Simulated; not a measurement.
The numbers below are computed, except where a source is named.
At+, 84 electrons, occupied as [Hg] 6p4 (the NIST ground configuration).

Code: a radial shooting solver on a logarithmic mesh with Libxc functionals. Model: scalar-relativistic Kohn-Sham, LB94 model potential, spin-polarised, spherical densities, finite nucleus; open shells are filled with parallel spins first (spin-orbit coupling, left out, can overturn this in heavy ions); Fermi nuclear charge, rms radius 5.5391 fm.

Energy parts (eV):
kinetic: 711977.19
electron-nucleus: -1559910.74
Hartree: 237067.91
(The LB94 potential has no energy functional, so no total or exchange-correlation energy is given.)

Orbitals (lengths in bohr, moments of r in powers of bohr):
[
 {"orbital": "1s up", "occ.": "1", "eigenvalue (eV)": "-96174.42", "<1/r>": "107.3", "<r>": "0.01527"},
 {"orbital": "1s down", "occ.": "1", "eigenvalue (eV)": "-96174.42", "<1/r>": "107.3", "<r>": "0.01527"},
 {"orbital": "2s up", "occ.": "1", "eigenvalue (eV)": "-17468.16", "<1/r>": "25.24", "<r>": "0.06421"},
 {"orbital": "2s down", "occ.": "1", "eigenvalue (eV)": "-17468.14", "<1/r>": "25.24", "<r>": "0.06421"},
 {"orbital": "2p up", "occ.": "3", "eigenvalue (eV)": "-14870.77", "<1/r>": "21.90", "<r>": "0.05872"},
 {"orbital": "2p down", "occ.": "3", "eigenvalue (eV)": "-14870.73", "<1/r>": "21.90", "<r>": "0.05872"},
 {"orbital": "3s up", "occ.": "1", "eigenvalue (eV)": "-4281.048", "<1/r>": "9.341", "<r>": "0.1657"},
 {"orbital": "3s down", "occ.": "1", "eigenvalue (eV)": "-4281.018", "<1/r>": "9.341", "<r>": "0.1657"},
 {"orbital": "3p up", "occ.": "3", "eigenvalue (eV)": "-3543.784", "<1/r>": "8.385", "<r>": "0.1682"},
 {"orbital": "3p down", "occ.": "3", "eigenvalue (eV)": "-3543.754", "<1/r>": "8.385", "<r>": "0.1682"},
 {"orbital": "3d up", "occ.": "5", "eigenvalue (eV)": "-2823.407", "<1/r>": "7.849", "<r>": "0.1525"},
 {"orbital": "3d down", "occ.": "5", "eigenvalue (eV)": "-2823.381", "<1/r>": "7.849", "<r>": "0.1525"},
 {"orbital": "4s up", "occ.": "1", "eigenvalue (eV)": "-1019.929", "<1/r>": "4.030", "<r>": "0.3636"},
 {"orbital": "4s down", "occ.": "1", "eigenvalue (eV)": "-1019.890", "<1/r>": "4.030", "<r>": "0.3636"},
 {"orbital": "4p up", "occ.": "3", "eigenvalue (eV)": "-779.4262", "<1/r>": "3.604", "<r>": "0.3887"},
 {"orbital": "4p down", "occ.": "3", "eigenvalue (eV)": "-779.3978", "<1/r>": "3.604", "<r>": "0.3887"},
 {"orbital": "4d up", "occ.": "5", "eigenvalue (eV)": "-510.3110", "<1/r>": "3.253", "<r>": "0.4063"},
 {"orbital": "4d down", "occ.": "5", "eigenvalue (eV)": "-510.2905", "<1/r>": "3.253", "<r>": "0.4063"},
 {"orbital": "4f up", "occ.": "7", "eigenvalue (eV)": "-215.6401", "<1/r>": "2.892", "<r>": "0.4162"},
 {"orbital": "4f down", "occ.": "7", "eigenvalue (eV)": "-215.6183", "<1/r>": "2.892", "<r>": "0.4161"},
 {"orbital": "5s up", "occ.": "1", "eigenvalue (eV)": "-203.4290", "<1/r>": "1.757", "<r>": "0.7848"},
 {"orbital": "5s down", "occ.": "1", "eigenvalue (eV)": "-203.3496", "<1/r>": "1.757", "<r>": "0.7851"},
 {"orbital": "5p up", "occ.": "3", "eigenvalue (eV)": "-133.1087", "<1/r>": "1.508", "<r>": "0.8916"},
 {"orbital": "5p down", "occ.": "3", "eigenvalue (eV)": "-133.0816", "<1/r>": "1.506", "<r>": "0.8926"},
 {"orbital": "5d down", "occ.": "5", "eigenvalue (eV)": "-55.5557", "<1/r>": "1.177", "<r>": "1.115"},
 {"orbital": "5d up", "occ.": "5", "eigenvalue (eV)": "-55.3930", "<1/r>": "1.180", "<r>": "1.112"},
 {"orbital": "6s down", "occ.": "1", "eigenvalue (eV)": "-33.9429", "<1/r>": "0.6943", "<r>": "1.872"},
 {"orbital": "6s up", "occ.": "1", "eigenvalue (eV)": "-33.6409", "<1/r>": "0.6876", "<r>": "1.890"},
 {"orbital": "6p up", "occ.": "3", "eigenvalue (eV)": "-19.6799", "<1/r>": "0.5214", "<r>": "2.442"},
 {"orbital": "6p down", "occ.": "1", "eigenvalue (eV)": "-19.5881", "<1/r>": "0.5320", "<r>": "2.403"}
]

The highest occupied level is 6p down at -19.588 eV. Spin moment in Bohr magnetons: 2. The spin density at the nucleus is -10.88 e/bohr^3 (1s -0.83, 2s 0.78, 3s 0.56, 4s 0.71, 5s 0.29, 6s -12.39).

The calculation behind this took 0.25 s (wall time) on one thread (processor not recorded).
